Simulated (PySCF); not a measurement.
Two-component Hartree-Fock for Sg(71+) (seaborgium, charge +71)

Start: [Ar] 3d10 4s2 4p5; 4p1/2 filled at m_j = -1/2, +1/2; 4p3/2 filled at m_j = -1/2, +1/2, +3/2. Calculated with PySCF 2.14 in an even-tempered Gaussian basis (15 s from 15 bohr⁻², ratio 2.8; 14 p from 19 bohr⁻², ratio 2.8; 9 d from 34 bohr⁻², ratio 2.8; 4 f from 81 bohr⁻², ratio 3): generalised Hartree-Fock with the X2C-1e Hamiltonian and a Gaussian nucleus; spin-orbit coupling (SO) screened by Boettger's factors.

| spinor shell | electrons | ε, screened SO (eV) | weight of nominal j (screened SO) | rms radius, screened SO (bohr) |
| --- | --- | --- | --- | --- |
| 1s1/2 | 2 | -170519.9 | 1.000 | 0.0120 |
| 2s1/2 | 2 | -37742.8 | 1.000 | 0.0491 |
| 2p1/2 | 2 | -36733.1 | 1.000 | 0.0404 |
| 2p3/2 | 4 | -28762.0 | 1.000 | 0.0520 |
| 3s1/2 | 2 | -13303.9 | 1.000 | 0.125 |
| 3p1/2 | 2 | -12858.2 | 1.000 | 0.118 |
| 3p3/2 | 4 | -10861.8 | 1.000 | 0.139 |
| 3d3/2 | 4 | -10215.1 | 1.000 | 0.119 |
| 3d5/2 | 6 | -9844.7 | 1.000 | 0.124 |
| 4s1/2 | 2 | -6349.6 | 1.000 | 0.262 |
| 4p1/2 | 2 | -6159.6 | 1.000 | 0.252 |
| 4p3/2 | 3 | -5485.9 | 1.000 | 0.279 |

```tsv
quantity	screened SO
E (hartree)	-36047.87914
M_J	3/2
⟨J²⟩	3.750
⟨L²⟩	2.369
⟨S²⟩	1.120
```

Each row is a mean over spinors that exchange with the open shell spreads, by up to 20.079 eV (4s1/2).

Breit and QED terms are absent; they matter most for the inner s and p1/2 levels.

Densities and radii are taken from the X2C orbitals without a picture-change correction, which distorts them close to the nucleus.

Timing: the PySCF run behind this took 10 s of wall time on one thread of Arm Neoverse V1. The host was shared with other jobs, which can slow a run. Work shared with other runs, such as the integrals, isn't counted.
